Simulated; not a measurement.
Geometry (Å), basis def2-TZVPP:
```xyz
2

N      0.00000     0.00000    -0.67553
O      0.00000     0.00000     0.59109
```

Output of a run of the program:

```
Functional definition: HF
integrals: 0.01 GiB planned
154 factors; integrals over basis functions are off by at most 8.8e-1 eV
152 factors; integrals over basis functions are off by at most 4.7e-1 eV
mean field: 0.07 GiB planned
mean field evaluation 1: about -3515.5106 eV, gradient 2.3e1 eV
mean field evaluation 2: about -3517.1528 eV, gradient 1.5e1 eV
mean field evaluation 4: about -3517.9092 eV, gradient 2.0e0 eV
mean field evaluation 8: about -3517.9700 eV, gradient 1.2e-3 eV
mean field -3517.96999999 eV, -129.2830129341 hartree, gradient 2.4e-6 eV, S^2 2.041440; 0 other end points of the search recorded, 0 dependent functions left out
2 core orbitals not correlated
reference -3517.96999999 eV, -129.2830129341 hartree; 7, 5 occupied and 53, 55 virtual orbitals, 152 factors
second order -10.80826300 eV of doubles, -0.00000000 eV of singles
Total energy: -3528.77826299 eV, -129.6802092732 hartree
```

Question: Write an input that produces this run.

Answer: Several could match; the one computed here: 
Input:
```yaml
crystal:
  periodic: [false, false, false]
  atoms:
    - {symbol: N, position_ang: [-0.00000000, -0.00000000, -0.67553031]}
    - {symbol: O, position_ang: [0.00000000, 0.00000000, 0.59108902]}
basis:
  gaussian:
    orbitals: def2-TZVPP
    fitting: {mean_field: def2-universal-jkfit, correlation: def2-TZVPP-RIFIT.json}
total_charge: -1
magnetization: {spin_polarized: true, initial_magnetization: 2}
correlation: {method: mp2, electrons: outside_noble_gas}
```
A basis named .json is the Basis Set Exchange file of that set.
